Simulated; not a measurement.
Kinetic energies: the exact non-interacting value of the Kohn-Sham orbitals and orbital-free approximations, as 100 (|E| - |E exact|)/|E exact|, negative where the magnitude is too small. Species: Hg [Hg]; Tc [Kr] 4d5 5s2; Pd36+ [Ne]; He+ 1s1; Hs+ [Rn] 5f14 6d5 7s2. Calculated with a radial shooting solver on a logarithmic mesh with Libxc functionals: non-relativistic Kohn-Sham, exchange-only PBE, spin-polarised, spherical densities, point nucleus. Every spin shell is full or empty, so the densities are truly spherical. Functionals are evaluated on that one density, not self-consistently.

| functional | Hg | Tc | Pd36+ | He+ | Hs+ |
|---|---|---|---|---|---|
| exact (hartree) | 18407.8 | 4204.26 | 3843.37 | 1.98771 | 37551.8 |
| Thomas-Fermi | -4.62 | -5.53 | -6.07 | -8.68 | -4.18 |
| von Weizsacker | -64.60 | -56.30 | -43.89 | 0.00 | -68.01 |
| TF + vW | +30.78 | +38.17 | +50.04 | +91.32 | +27.81 |
| TF + vW/5 | +2.46 | +3.21 | +5.15 | +11.32 | +2.22 |
| Perdew 92 | -0.68 | -0.67 | +0.18 | +2.45 | -0.62 |
| Thakkar | -0.78 | -0.51 | +0.45 | +2.18 | -0.85 |
| LKT | +15.91 | +20.36 | +28.88 | +62.12 | +14.23 |
| PG1 | +12.40 | +16.04 | +23.63 | +54.74 | +11.06 |

Run times: 5 timed runs behind this took 0.08 to 0.51 s of wall time each (median 0.3 s), on one thread (processor not recorded).
